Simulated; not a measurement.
All-electron atom: Xe19+ in [Ar] 3d10 4s2 4p5 (the NIST ground configuration).

Calculated with a radial shooting solver on a logarithmic mesh with Libxc functionals: non-relativistic Kohn-Sham, LB94 model potential, spin-polarised, spherical densities, point nucleus; open shells are filled with parallel spins first (spin-orbit coupling, left out, can overturn this in heavy ions); relativity is left out, which matters for an element this heavy.

Energy parts (hartree):
| part | energy |
|---|---|
| kinetic | 7100.52298 |
| electron-nucleus | -16158.92124 |
| Hartree | 2134.64568 |
(The LB94 potential has no energy functional, so no total or exchange-correlation energy is given.)

Orbitals (lengths in bohr, moments of r in powers of bohr; <r^-3> diverges for s and p1/2):
orbital  occ.  eigenvalue (hartree)  <r^-3>      <r>      <r^4>
1s down     1             -1234.411       -  0.02811  2.819e-06
1s up       1             -1234.410       -  0.02811  2.819e-06
2s up       1             -204.0882       -   0.1207  0.0004935
2s down     1             -204.0791       -   0.1207  0.0004935
2p up       3             -193.4467    5241   0.1027  0.0003195
2p down     3             -193.4311    5241   0.1027  0.0003195
3s up       1             -56.40336       -   0.3175    0.01971
3s down     1             -56.39851       -   0.3177    0.01974
3p up       3             -51.86110    1005   0.3072    0.01857
3p down     3             -51.85491    1004   0.3073    0.01859
3d up       5             -43.46838   166.6   0.2764    0.01435
3d down     5             -43.46290   166.5   0.2765    0.01437
4s up       1             -23.15470       -   0.6805     0.3765
4s down     1             -23.11874       -   0.6795     0.3749
4p up       3             -21.41866   263.2   0.6906     0.4105
4p down     2             -21.38249   265.3   0.6894     0.4087

The highest occupied level is 4p down at -581.85 eV. Summed over all electrons, <r^2> = 5.619 bohr^2, which gives a Langevin (diamagnetic) susceptibility term of -4.45 x 10^-6 cm^3/mol. The density falls to 0.001 e/bohr^3 at r = 1.62 bohr. The electron density at the nucleus is 1.114e+05 e/bohr^3. Spin moment in Bohr magnetons: 1. For comparison, the ionisation energy in NIST's Atomic Spectra Database is 582 eV (theoretical). In exact Kohn-Sham theory the highest level is minus the ionisation energy, but local and semilocal functionals leave it too shallow, through self-interaction and a potential that decays too fast; potentials with the right tail come closer.

The calculation behind this needed 0.15 s of wall time on one thread (processor not recorded).
